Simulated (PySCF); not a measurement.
Several orderings of computed values.

All species are isolated and taken at one optimised geometry, non-relativistic unless stated; the electronic structure was computed with PySCF and density fitting.

Dipoles, sizes and rotational constants follow the conformer. The torsions of the flexible species, by atom-mapped SMILES:
- `[CH:1]#[C:2][P@@:3]([CH3:4])(=[O:5])[C:6]([CH3:7])=[O:8]`: C2–P3–C6–C7 -80°
- `[F:1][C:2]([F:3])([F:4])[CH:5]1[CH2:6][NH2+:7][CH2:8]1`: F1–C2–C5–C6 71°
- `[F:1][CH2:2][CH2:3][CH2:4][O:5][C:6]([F:7])([F:8])[F:9]`: F1–C2–C3–C4 68°, C2–C3–C4–O5 68°, C3–C4–O5–C6 176°, C4–O5–C6–F7 59°
- `[CH2:1]=[C:2]([F:3])[S:4][CH:5]([C:6]#[N:7])[C:8]#[N:9]`: C1–C2–S4–C5 179°, C2–S4–C5–C6 -63°
- `[H]/[N:1]=[CH:2]\[C@@H:3]1[CH2:4][SiH2:5]1`: N1–C2–C3–C4 -160°
- `[CH2:1]=[CH:2][SiH2:3][N:4]=[CH2:5]`: C1–C2–Si3–N4 133°, C2–Si3–N4–C5 -122°
- `[O:1]=[CH:2][NH:3][C@@H:4]1[CH2:5][SiH2:6]1`: O1–C2–N3–C4 1°, C2–N3–C4–C5 100°
- `[OH:1][CH2:2][PH:3][c:4]1[cH:5][cH:6][o:7][cH:8]1`: O1–C2–P3–C4 -55°, C2–P3–C4–C5 -86°, H–O1–C2–P3 59°
- `[CH3:1][O:2][C@@H:3]([F:4])[CH2:5][C:6]([F:7])([F:8])[F:9]`: C1–O2–C3–F4 67°, O2–C3–C5–C6 166°, C3–C5–C6–F7 -55°

Problem. Rank by lowest triplet excitation (Tamm–Dancoff), highest first (TDA PBE0/def2-SVPD at GFN2-xTB geometries).
A. `C(#C)[P@](=O)(C)C(C)=O`
B. `FCCCOC(F)(F)F`
C. `[H]/N=C\[C@@H]1C[SiH2]1`
D. `FC(F)(F)C1C[NH2+]C1`
E. `C=C(F)SC(C#N)C#N`
F. `C=N[SiH2]C=C`

Solution. D (8.84 eV), B (8.69 eV), C (4.10 eV), E (3.71 eV), F (3.38 eV), A (2.97 eV).

Problem. Rank by static isotropic polarisability, highest first (PBE0/def2-SVPD at GFN2-xTB geometries).
A. `CO[C@@H](F)CC(F)(F)F`
B. `[NH2+]1CC(C1)C(F)(F)F`
C. `O=CN[C@@H]1C[SiH2]1`
D. `C=C(F)SC(C#N)C#N`
E. `OCPc1ccoc1`

Solution. E (89.1 au), D (86.3 au), C (72.9 au), A (58.0 au), B (50.5 au).

Problem. By how much do the two ends of that ranking differ?

Solution. By 38.6 au, between `OCPc1ccoc1` and `FC(F)(F)C1C[NH2+]C1`.

Problem. Rank by HOMO–LUMO gap, highest first (PBE0/def2-SVPD at GFN2-xTB geometries).
A. `C#C[P@@](C)(=O)C(C)=O`
B. `[H]/N=C\[C@@H]1C[SiH2]1`
C. `C1=C[PH2+]C=C1`
D. `O=CN[C@@H]1C[SiH2]1`
E. `C=C(F)SC(C#N)C#N`

Solution. D (6.83 eV), B (6.33 eV), E (5.56 eV), A (5.43 eV), C (5.11 eV).

Problem. Rank by HOMO energy, lowest first (PBE0/def2-SVPD at GFN2-xTB geometries).
A. `N([C@H]1[SiH2]C1)C=O`
B. `C1=C[PH2+]C=C1`
C. `CO[C@@H](F)CC(F)(F)F`
D. `C#C[P@@](C)(=O)C(C)=O`
E. `FCCCOC(F)(F)F`

Solution. B (-12.60 eV), E (-9.53 eV), C (-8.83 eV), D (-7.29 eV), A (-6.64 eV).

Problem. By how much do the two ends of that ranking differ?

Solution. By 5.96 eV, between `O=CN[C@@H]1C[SiH2]1` and `C1=C[PH2+]C=C1`.

Problem. Rank by dipole moment, lowest first (PBE0/def2-SVPD at GFN2-xTB geometries).
A. `C=C(F)SC(C#N)C#N`
B. `CO[C@@H](F)CC(F)(F)F`
C. `C=C[SiH2]N=C`
D. `OCPc1ccoc1`
E. `O=CN[C@@H]1C[SiH2]1`

Solution. C (1.22 D), D (1.46 D), B (2.87 D), E (3.16 D), A (3.88 D).

Problem. Rank by smallest rotational constant, highest first (GFN2-xTB).
A. `CO[C@@H](F)CC(F)(F)F`
B. `C#C[P@@](C)(=O)C(C)=O`
C. `[H]/N=C\[C@@H]1C[SiH2]1`
D. `C(F)(F)(OCCCF)F`
E. `FC(F)(F)C1C[NH2+]C1`
F. `C(SC(C#N)C#N)(=C)F`

Solution. C (2.126 GHz), E (1.502 GHz), B (1.309 GHz), F (1.066 GHz), A (0.804 GHz), D (0.736 GHz).

Run times: 10 timed runs behind this (TDDFT PBE0/def2-SVPD; inputs of 11 to 15 atoms) took 14 s to 2.2 min of wall time each (median 43 s), on one thread of various Arm Neoverse and Intel Xeon processors (where recorded). Some hosts were shared with other jobs.
